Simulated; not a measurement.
Values are calculated unless marked as measured or tabulated.
Ta3+, 70 electrons, occupied as [Xe] 4f14 5d2 (the NIST ground configuration). Level of theory: non-relativistic Kohn-Sham, PBEsol, spin-unpolarised, spherical densities, point nucleus; relativity is left out, which matters for an element this heavy (a radial shooting solver on a logarithmic mesh with Libxc functionals).

Radial electron density D(r) = 4 pi r^2 rho(r):

```
   r/bohr * D(r) (the largest magnitude, 128, reaches the edge; | marks zero)
 0.003345 |         *
 0.004462 |               *
 0.005951 |                     *
 0.007938 |                             *
  0.01059 |                                   *
  0.01412 |                                       *
  0.01883 |                                      *
  0.02512 |                                    *
   0.0335 |                                     *
  0.04468 |                                              *
   0.0596 |                                                      *
  0.08013 |                                                   *
   0.1069 |                                            *
   0.1425 |                                                *
   0.1901 |                                               *
   0.2536 |                               *
   0.3382 |                          *
   0.4511 |                              *
   0.6016 |                     *
   0.8024 |         *
     1.07 |     *
    1.427 |   *
    1.904 |*
    2.539 *
    3.387 *
    4.517 *
    6.025 *
```

D(r) has 4 maxima, at r = 0.0154, 0.0640, 0.166, 0.437 bohr, and minima at 0.0272, 0.111, 0.312 bohr, inside which lie 1.95, 11.42, 30.19 electrons.

Run time: the calculation behind this needed 0.09 s (wall time) on one thread (processor not recorded).
